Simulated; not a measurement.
Reactions of `F[SiH]([SiH3])Cl`.

Isolated molecules relaxed with PBE0-D4/def2-TZVP; ΔE leaves out vibrations. CBS: MP2 limit from def2 TZ/QZ plus the TZ coupled-cluster correction, frozen cores. This one scheme is used for every species. Functionals use def2-TZVPP. B3LYP here is the variant with VWN-RPA as its local correlation; programs differ in this. No spin–orbit coupling; open shells (•) take unrestricted orbitals. For Ge outer-core shells are correlated without core-valence functions, which leaves a few kJ/mol of doubt a bond. Scalar relativity is left out up to krypton. One conformer a species, not always the lowest.

```
                                                                    reaction  MP2/CBS(def2) (kJ/mol)  PBE-D4 (kJ/mol)  B3LYP-D4 (kJ/mol)
   `F[SiH]([SiH3])Cl` + `C[CH2][AlH2]` → `F[SiH]([SiH3])[CH2][AlH2]` + `CCl`                      88               73                 86
     `F[SiH]([SiH3])Cl` + `C#C[SiH2]CO` → `C#C[SiH]([SiH3])Cl` + `OC[SiH2]F`                       2                6                  4
             `F[SiH]([SiH3])Cl` + `N=C=CCF` → `N=C=C[SiH3]` + `FC[SiH](F)Cl`                     -59              -38                -47
                          `F[SiH]([SiH3])Cl` + H–F → `F[SiH3]` + `F[SiH2]Cl`                    -138             -107               -131
                     `F[SiH]([SiH3])Cl` + `C=N` → `C=N[SiH]([SiH3])Cl` + H–F                      74               75                 81
                     `F[SiH]([SiH3])Cl` + `[OH]`• → `F[Si]([SiH3])Cl`• + H₂O                    -152             -152               -126
        `F[SiH]([SiH3])Cl` + `C[BH][AlH2]` → `[AlH2][SiH]([SiH3])Cl` + `CBF`                     -60              -73                -64
`F[SiH]([SiH3])Cl` + `C[NH][GeH2][F]` → `F[Si](F)([SiH3])Cl` + `C[NH][GeH3]`                     -73              -67                -70
              `F[SiH]([SiH3])Cl` + `O[SiH3]` → `F[SiH]([SiH3])O[SiH3]` + HCl                     -18              -11                -25
     `F[SiH]([SiH3])Cl` + `CO[SiH](C)N` → `C[SiH](F)Cl` + `CO[SiH](N)[SiH3]`                      -9              -10                 -8
```

Give the CCSD(T)/CBS values in the same order. (Best estimate.)

The calculation gave: 84, 4, -49, -131, 81, -129, -61, -73, -22, -8 kJ/mol.

Largest T1 diagnostic: 0.015, for `F[Si]([SiH3])Cl`•.

Wall times of runs on species here (2 to 14 atoms): PBE-D4/def2-TZVPP single point (30 runs), 0.2 to 4.7 s each on 2 to 4 threads, plus one NVIDIA H100 GPU for 2 of the runs; B3LYP-D4/def2-TZVPP single point (30 runs), 0.25 to 10 s each on 2 to 4 threads, plus one NVIDIA H100 GPU for 2 of the runs; PBE0-D4/def2-TZVP relaxation (30 runs), 0.65 s to 3.1 min each on 2 to 4 threads, plus one NVIDIA H100 GPU for 2 of the runs; PBE0-D4/def2-TZVP vibrational analysis (24 runs), 0.8 s to 4.3 min each on 2 to 4 threads. They ran on various AMD EPYC and Arm Neoverse processors (where recorded). Some hosts and some GPUs were shared with other jobs. The program was a development build.
